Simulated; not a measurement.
Species: the neodymium ion Nd2+. Configuration: [Kr] 4d10 4f4 5s2 5p5 5f1 (not the ground configuration). Method: scalar-relativistic Kohn-Sham, SCAN, spin-polarised, spherical densities, finite nucleus; open shells are filled with parallel spins first (spin-orbit coupling, left out, can overturn this in heavy ions); meta-GGA in the generalised Kohn-Sham scheme; Fermi nuclear charge, rms radius 4.9123 fm; computed with a radial shooting solver on a logarithmic mesh with Libxc functionals.

Unscreened Slater integrals over Kohn-Sham orbitals (hartree). They are taken over the spin-up orbitals.

| integral | value |
|---|---|
| F0(5f,5f) | 0.15566 |
| F2(5f,5f) | 0.084404 |
| F4(5f,5f) | 0.056196 |
| F6(5f,5f) | 0.041516 |
| F0(5f,4f) | 0.20359 |
| F2(5f,4f) | 0.020248 |
| F4(5f,4f) | 0.0075385 |
| F6(5f,4f) | 0.0046183 |
| G0(5f,4f) | 0.0081398 |
| G2(5f,4f) | 0.0074138 |
| G4(5f,4f) | 0.0051799 |
| G6(5f,4f) | 0.0038564 |
| F0(5f,5p) | 0.19816 |
| F2(5f,5p) | 0.032771 |
| G2(5f,5p) | 0.0056828 |
| G4(5f,5p) | 0.0042847 |
| F0(5f,5s) | 0.19945 |
| G3(5f,5s) | 0.0025476 |
| F0(4f,4f) | 0.91198 |
| F2(4f,4f) | 0.42206 |
| F4(4f,4f) | 0.26248 |
| F6(4f,4f) | 0.18817 |
| F0(4f,5p) | 0.63398 |
| F2(4f,5p) | 0.23837 |
| G2(4f,5p) | 0.14008 |
| G4(4f,5p) | 0.10574 |
| F0(4f,5s) | 0.70147 |
| G3(4f,5s) | 0.15408 |
| F0(5p,5p) | 0.54287 |
| F2(5p,5p) | 0.29412 |
| F0(5p,5s) | 0.57743 |
| G1(5p,5s) | 0.38848 |
| F0(5s,5s) | 0.62191 |

Derived for the open shells (J is the average intra-shell exchange parameter used in DFT+U). 4f: F4/F2 = 0.622, F6/F2 = 0.446, J = (286 F2 + 195 F4 + 250 F6)/6435 = 0.03402 hartree. 5p: J = F2/5 = 0.05882 hartree. 5f: F4/F2 = 0.666, F6/F2 = 0.492, J = (286 F2 + 195 F4 + 250 F6)/6435 = 0.007067 hartree.

Run time: the run behind this took 0.21 s (wall time) on one thread (processor not recorded).
